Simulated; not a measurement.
A made-up structure of C$_{2}$H$_{3}$BS, singlet:

```
7
angstrom
S -1.9739 0.9675 0.0085
B -0.3518 0.2497 0.0941
C 0.9646 0.1472 0.7445
C 0.7496 -0.6325 -0.3251
H 1.7345 -0.4550 1.1546
H 1.7469 0.3581 1.4599
H 1.2686 -1.3737 -0.9166
```

It is relaxed with PBE-D4/def2-SVP and then PBE0-D4/def2-TZVP. Atoms count as bonded within 1.22 times the sum of their covalent radii (H–H: 0.88 Å). The end point is not checked to be a true minimum.

Task: Does its bonding change? (A judgement: the text doesn't fix the answer.)

Result: The calculation gives: Yes. Formed: none; broken: B2–C3, H5–H6.

Where it ends: The first stage lowers the energy by 5.77 eV in 13 steps. It ends as C₂H₃BS ([CH2][CH][B][S]):
| atom | x (Å) | y (Å) | z (Å) |
| --- | --- | --- | --- |
| S1 | -2.0172 | 1.1268 | -0.3701 |
| B2 | -0.6501 | 0.2957 | -0.1987 |
| C3 | 1.5263 | -0.2042 | 0.9130 |
| C4 | 0.6316 | -0.4833 | -0.0377 |
| H5 | 2.4440 | -0.7738 | 1.0165 |
| H6 | 1.3725 | 0.6032 | 1.6210 |
| H7 | 0.8314 | -1.3033 | -0.7241 |

Labels in which every atom is bracketed show which atoms are joined, not bond orders.

For scale, one of the runs: PBE0-D4/def2-TZVP relaxation, 148 basis functions, launched by `dft run in.yaml --threads 2 --pin off --events-out ev --progress --plain --max-ram 4352MiB`. Hardware: 2 CPU threads of an Arm Neoverse V2, shared host. Wall time about 20 s.
